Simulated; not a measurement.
Consider the cleavage of the Si–B bond: `[SiH3]B1CN1` + `[OH][Zn][O][SiH3]` → `[SiH3][O][Zn][O][SiH3]` + `B1CN1`.

Program: an electronic-structure code. Geometries: PBE0-D4/def2-TZVP. ΔE: electronic, gas phase. CCSD(T)/CBS is the MP2 limit (def2-TZVPP, def2-QZVPP) plus CCSD(T) − MP2 in def2-TZVPP, frozen cores. This one scheme is used for every species. DFT in def2-TZVPP. HSE06 is defined as in plane-wave codes. Scalar relativity is left out up to krypton. One conformer a species, not always the lowest.

Is it downhill or uphill in electronic energy at CCSD(T)/CBS, and by how much? (An estimate is asked.)

The calculation gave: Downhill: ΔE = -107.6 kJ/mol.

What do these levels give: revPBE-D4, BLYP-D4, PBE-QIDH, HSE06, CAM-B3LYP, HF/def2-SVP, CCSD/def2-SVP, HF/def2-TZVPP, MP2/def2-TZVPP, SCS-MP2/def2-TZVPP, CCSD(T)/def2-TZVPP, SCS-MP2/def2-QZVPP? (Estimate.)

The program gave: revPBE-D4 -81.7, BLYP-D4 -97.8, PBE-QIDH -105.9, HSE06 -92.9, CAM-B3LYP -112.8, HF/def2-SVP -138.7, CCSD/def2-SVP -115.9, HF/def2-TZVPP -138.4, MP2/def2-TZVPP -112.3, SCS-MP2/def2-TZVPP -116.9, CCSD(T)/def2-TZVPP -107.0, SCS-MP2/def2-QZVPP -117.9 kJ/mol.

Largest T1 diagnostic among the species: 0.016.

From PBE to PBE0 (25 % exact exchange), in def2-TZVPP and without D4, ΔE moves by −11.5 kJ/mol. At CCSD(T), def2-SVP lies −5.3 kJ/mol from the extrapolated value and def2-TZVPP +0.7 kJ/mol.

Wall-clock times of runs on species here (7 to 11 atoms): BLYP-D4/def2-TZVPP single point (4 runs), 0.9 to 5.5 s each on 2 to 4 threads, plus one NVIDIA H100 GPU for one of the runs; CCSD(T)/def2-QZVPP single point, 8.6 min on 2 threads. They ran on various AMD EPYC, Arm Neoverse and Intel Xeon processors. The hosts and some GPUs were shared with other jobs. The program was a development build.
